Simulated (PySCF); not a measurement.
Several molecules and their computed UV-vis stick spectra, shuffled. Computed with PySCF 2.14.0, density-fitted response routines, TDDFT PBE0/def2-SVPD, vertical, gas phase, core orbitals frozen in the response. Geometries: GFN2-xTB; one conformer of each isolated species. Triplets are in the Tamm–Dancoff approximation.

A. `C=CC1=CC(=C)/C1=C/F`
B. `FCCCCl`
C. `CC(=O)c1nnc(C)s1`
D. `CCSSC`
E. `C(C#N)[C@@H]([SiH2]Cl)C`

Lowest singlet levels (six at most, fewer where fewer were computed) with oscillator strengths:

1. 170 nm (f 0.005); 163 nm (f 0.004); 161 nm (f 0.008); 160 nm (f 0.000); 155 nm (f 0.002); 153 nm (f 0.014); T1 6.41 eV
2. 167 nm (f 0.003); 165 nm (f 0.004); 153 nm (f 0.015); 151 nm (f 0.032); 141 nm (f 0.005); 140 nm (f 0.001); T1 6.71 eV
3. 292 nm (f 0.124); 271 nm (f 0.273); 234 nm (f 0.380); 202 nm (f 0.037); 197 nm (f 0.013); 197 nm (f 0.427); T1 2.43 eV
4. 249 nm (f 0.003); 248 nm (f 0.012); 202 nm (f 0.001); 197 nm (f 0.007); 196 nm (f 0.044); 193 nm (f 0.014); T1 4.28 eV
5. 345 nm (f 0.000); 320 nm (f 0.000); 241 nm (f 0.253); 230 nm (f 0.014); 227 nm (f 0.000); 210 nm (f 0.004); T1 3.14 eV

Problem. Match each spectrum to its molecule.

Solution. 1 = E, 2 = B, 3 = A, 4 = D, 5 = C.
- A: S1 at 4.24 eV, HOMO→LUMO (50%), HOMO-1→LUMO (44%); Löwdin shares by element: HOMO carbon 62% or more (atoms not listed hold the other 38%); LUMO carbon 68% or more (atoms not listed hold the other 32%); HOMO -6.44 and LUMO -1.70 eV; point group Cs.
- B: S1 at 7.41 eV, HOMO→LUMO (90%); Löwdin shares by element: HOMO chlorine 73%, carbon 12% or more; LUMO chlorine 50%, carbon 29% or more, hydrogen 8% or more; HOMO -8.56 and LUMO 0.51 eV.
- C: S1 at 3.59 eV, HOMO→LUMO (64%), HOMO-1→LUMO (32%); Löwdin shares by element: HOMO nitrogen 56%, oxygen 20%, carbon 8% or more (atoms not listed hold the other 17%); LUMO oxygen 17%, carbon 16% or more, nitrogen 15% or more, sulfur 15% (atoms not listed hold the other 37%); HOMO -7.78 and LUMO -2.49 eV; point group Cs, 3 of its 6 listed states under f = 0.0005.
- D: S1 at 4.99 eV, HOMO-1→LUMO (91%); Löwdin shares by element: HOMO sulfur 78%, carbon 14% or more; LUMO sulfur 84%, carbon 4% or more; HOMO -6.80 and LUMO -0.31 eV.
- E: S1 at 7.30 eV, HOMO→LUMO (89%), HOMO→LUMO+1 (8%); Löwdin shares by element: HOMO carbon 31% or more, chlorine 24%, silicon 17% (atoms not listed hold the other 27%); LUMO silicon 24%, chlorine 19%, carbon 10% or more, hydrogen 9% or more (atoms not listed hold the other 38%); HOMO -8.68 and LUMO -0.05 eV.
B and E have S1 within 0.11 eV of each other; their strongest listed levels stand at 8.20 eV (f 0.032) and 8.11 eV (f 0.014).

Timing: 5 timed runs behind this (TDDFT PBE0/def2-SVPD; inputs of 11 to 16 atoms) took 12 to 80 s of wall time each (median 33 s), on one thread of various Arm Neoverse and Intel Xeon processors (where recorded). Some hosts were shared, so the times are rough.
